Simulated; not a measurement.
Q: Numerical settings for the actinium ion Ac+, [Rn] 7s2. All-electron calculation, Dirac Kohn-Sham, LDA (Slater exchange, Perdew-Wang correlation), spin-unpolarised, spherical densities, finite nucleus; Fermi nuclear charge, rms radius 5.6697 fm. Program: a radial shooting solver on a logarithmic mesh with Libxc functionals. The defaults (mesh step 0.008 in ln r, mesh end at 40 bohr or more with all orbitals vanishing there, Anderson mixing 0.5 over 9 steps, residual threshold near 1e-9 with the energy settled to 1e-9 hartree or 1e-11 of itself, here a cap of 82 iterations) give E = -25760.141 hartree and 7s1/2 at -9.451 eV in 14 iterations. Run on one thread of a shared host, so times are rough (Arm Neoverse N1): 0.23 s of CPU time, 0.23 s wall, 14 iterations on 2398 mesh points. One setting is changed at a time: mesh step in ln r 0.005; mesh step in ln r 0.03; mesh step in ln r 0.003; mesh end (bohr) 400; mesh end (bohr) 20; residual threshold 1e-16; residual threshold 0.01; mixing 0.01; linear mixing, mixing 0.2; linear mixing, mixing 0.8; mixing history 3; iteration cap 8. Which runs fail to converge, and which converge to a wrong energy?

A: Not converged within the cap: residual threshold 1e-16; linear mixing, mixing 0.2; iteration cap 8. No run marked as converged misses the energy by more than 1 mhartree.
